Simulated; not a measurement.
**Which method gave which barrier?**

Saddle point of CH$_{6}$InNO, closed shell (CH₆InNO ([CH3][In]([NH2])[OH]) → CH₃InO ([CH3][In][O]) + NH₃ (still joined by a long In–N bond); bonds formed: N2–H4; bonds broken: O3–H4; bonds weakened to dative contacts: In1–N2), PBE0-D4/def2-TZVP structure:

In1  (-0.412, -0.284, -0.564)
N2  (1.432, -1.034, 0.539)
O3  (0.107, -1.963, -1.295)
H4  (1.041, -1.794, -0.348)
C5  (-1.362, 1.543, -0.114)
H6  (1.396, -1.410, 1.478)
H7  (2.355, -0.642, 0.397)
H8  (-2.324, 1.609, -0.620)
H9  (-1.508, 1.609, 0.964)
H10  (-0.724, 2.365, -0.438)
(Å)

Program: an electronic-structure code. Basis: def2-TZVPP, with def2-QZVPP for the basis limit. Cores are frozen in the correlated methods. Filled d shells of the heavier atoms are correlated. Core potentials replace the inner electrons of the atoms past krypton. The def2 sets are not built for correlating such inner shells, so the correlated values are less sure here. Extrapolation: Hartree–Fock as exp(−7.88 √X), correlation as X^−2.97. Four methods, as single points on the PBE0-D4 structures, gave these electronic barriers from the start structure: 107.3, 139.6, 147.3, 236.7 kJ/mol.

Q: The methods were, in alphabetical order, HF, MP2, r2SCAN-D4, SPW92. Which gave which? (Judge from chemistry; the calculation decides.)

A: By the calculation: SPW92 107.3; r2SCAN-D4 139.6; MP2 147.3; HF 236.7 kJ/mol. For comparison, CCSD(T) at an estimated basis limit (MP2 extrapolated from triple and quadruple zeta, plus CCSD(T) − MP2 in triple zeta) gives 160.5 kJ/mol.

No T1 diagnostic of these runs exceeds 0.025.

Labels in which every atom is bracketed show which atoms are joined, not bond orders.

For scale, one of the runs: CCSD(T)/def2-TZVPP, 227 basis functions, launched by `dft run in.yaml --threads 4 --pin off --events-out ev --progress --plain --max-ram 9574MiB`. The run took 2.3 min on 4 CPU threads of an Arm Neoverse V1 (shared host), with 4.3 GiB of host memory at its peak.
